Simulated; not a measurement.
Harmonic frequencies (cm⁻¹) at PBE0-D4/def2-TZVP from the program: 125, 128, 384, 426, 492, 633, 678, 712, 736, 869, 901, 964, 977, 1018, 1040, 1084, 1088, 1173, 1216, 1299, 1358, 1449, 1506, 1618, 1630, 3104, 3105, 3162, 3170, 3194.

Task: Which molecule is it?
A. `[Li][O][Si](C)(C)C`
B. `[Li][S]C`
C. `[Li][c]1ccccc1`
D. `[Li][N](C)C`

Result: C.

Wall-clock times of runs on species here: PBE0-D4/def2-TZVP vibrational analysis (4 runs), 21 s to 3.7 min each. They ran on 2 to 4 threads of AMD EPYC 7R13 (where recorded), plus one NVIDIA H100 GPU for one of the runs. Some shared hosts and GPUs; development build.
